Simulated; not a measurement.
The gradient vanishes at this geometry of CH3 (charge +1) (point group D3h).

```xyz
4

C      0.0000     0.0000     0.0000
H      1.0862    -0.2022    -0.0326
H     -0.7180    -0.8400     0.0270
H     -0.3683     1.0422     0.0056
```
Charge +1, spin multiplicity 1.

Problem. Minimum or saddle, according to frozen-core full CI/cc-pVDZ, restricted?

Solution. Minimum. Modes (cm⁻¹): 1416, 1418, 1418, 3056, 3275, 3275. No other multiplicity that converged ends lower. Full CI is exact only within this basis and frozen core, and gives the lowest state of the symmetry of its starting determinant.
